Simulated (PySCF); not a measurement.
Electron correlation in Am (americium, neutral)

[Rn] 5f7 7s2, high-spin 8S determinant. All numbers are calculated (PySCF 2.14, scalar relativity by spin-free X2C-1e, in cc-pVDZ-X2C (9s8p6d4f1g, 100 functions)). Frozen: [Xe] 4f14 5d10; 17 electrons correlated.

```json
{"level": "CCSD", "correlation energy (mhartree)": "-477.08"}
{"level": "(T)", "correlation energy (mhartree)": "-18.07"}
{"level": "CCSD(T)", "correlation energy (mhartree)": "-495.15"}
```

Diagnostics: T1 = 0.021, D1 = 0.0838, largest double amplitude 0.066.

Cost of the coupled-cluster step: about 13 core-seconds, for 17 correlated electrons.
